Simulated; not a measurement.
All-electron atom: Fm33+ in [Kr] 4d10 4f14 5s2 5p5.

All-electron calculation, Dirac Kohn-Sham, PBE, spin-unpolarised, spherical densities, finite nucleus; open shells fill j = l - 1/2 first; Fermi nuclear charge, rms radius 5.89 fm (estimated from 0.836 A^(1/3) + 0.57 fm). Program: a radial shooting solver on a logarithmic mesh with Libxc functionals.

Energy parts (Ry):
| part | energy |
|---|---|
| total | -68787.4975 |
| kinetic | 88803.9843 |
| electron-nucleus | -176597.0568 |
| Hartree | 20043.9545 |
| exchange-correlation | -1038.3795 |

Orbitals (lengths in bohr, moments of r in powers of bohr; <r^-3> diverges for s and p1/2; r(90%) holds 90 % of the orbital's charge):
orbital,occ.,eigenvalue (Ry),<r^-3>,r(90%)
1s1/2,2,-10522.43,-,0.0225
2s1/2,2,-2091.110,-,0.0789
2p1/2,2,-2028.019,-,0.0677
2p3/2,4,-1598.207,48080,0.0828
3s1/2,2,-595.8761,-,0.191
3p1/2,2,-566.3956,-,0.183
3p3/2,4,-464.9136,12420,0.211
3d3/2,4,-418.5716,2231,0.188
3d5/2,6,-399.0336,1627,0.195
4s1/2,2,-210.6204,-,0.397
4p1/2,2,-196.8295,-,0.397
4p3/2,4,-168.7687,3510,0.448
4d3/2,4,-146.9958,606.6,0.448
4d5/2,6,-141.9436,430.1,0.462
4f5/2,6,-113.3836,113.4,0.448
4f7/2,8,-111.9448,105.0,0.455
5s1/2,2,-98.04240,-,0.744
5p1/2,2,-91.98006,-,0.760
5p3/2,3,-83.04161,1158,0.836

The highest occupied level is 5p3/2 at -1129.8 eV. The density falls to 0.001 e/bohr^3 at r = 1.33 bohr.

The calculation behind this took 0.14 s of wall time on one thread (processor not recorded).
